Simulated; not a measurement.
`CC[SiH2]F` + H₂ → `CC[SiH3]` + H–F at 600 K and 1 bar (hydrogenolysis of the Si–F bond).

Gas-phase electronic energies from the program, PBE0-D4/def2-TZVP geometries. CCSD(T)/CBS adds triple-zeta CCSD(T) − MP2 to the extrapolated MP2 energy (def2 sets, frozen cores). This one scheme is used for every species. One conformer a species, not always the lowest.

| species | CCSD(T)/CBS energy (Eh) | H − E (kJ/mol) | S (J/(mol·K)) |
| --- | --- | --- | --- |
| `CC[SiH2]F` | -469.26003 | 279.5 | 403.5 |
| H₂ | -1.17544 | 43.9 | 150.8 |
| `CC[SiH3]` | -369.99568 | 287.7 | 377.1 |
| H–F | -100.39570 | 42.3 | 194.0 |

H − E and S are ideal-gas, rigid-rotor, harmonic terms from PBE0-D4/def2-TZVP, for one conformer and one mirror image of each species. For small species the MP2-based limit differs from directly extrapolated CCSD(T) by up to some mEh (0.8 for H₂); such offsets cancel only in part. 1 Eh = 2625.50 kJ/mol, R = 8.31446 J/(mol·K).

Question: By hand: ΔE, ΔH, ΔS and ΔG.

Answer: ΔE = (-369.99568) + (-100.39570) − (-469.26003) − (-1.17544) = 0.04409 Eh = 115.8 kJ/mol. Δ(H − E) = 287.7 + 42.3 − 279.5 − 43.9 = 6.6, so ΔH = 122.4 kJ/mol. ΔS = 377.1 + 194.0 − 403.5 − 150.8 = 16.8 J/(mol·K). ΔG = 122.4 − 600 × (16.8)/1000 = 112.3 kJ/mol.

Question: By hand: the equilibrium constant, and the temperature at which ΔG would vanish if ΔH and ΔS stayed fixed.

Answer: log₁₀ K = −ΔG/(RT ln 10) = -9.8. ΔG = 0 at ΔH/ΔS = 7286 K, far beyond where these terms or the molecules hold.

ΔH outweighs TΔS. A doubt of 5 kJ/mol in ΔE shifts log₁₀ K by 0.4 here. Other conformers and mirror images would add mixing entropy, several J/(mol·K) or more a flexible species. These are equilibria of isolated gas molecules and say nothing of rates. Largest T1 diagnostic: 0.010 (customary marks: 0.02 for closed shells, 0.045 for open ones).

Wall times of runs on species here (2 to 11 atoms): PBE0-D4/def2-TZVP relaxation (4 runs), 0.15 to 22 s each on 2 threads, plus one NVIDIA H100 GPU for one of the runs; PBE0-D4/def2-TZVP vibrational analysis (4 runs), 0.15 s to 1.7 min each on 2 threads, plus one NVIDIA H100 GPU for one of the runs. The processor was AMD EPYC 7R13 (where recorded). Some hosts and some GPUs were shared with other jobs. The program was a development build.
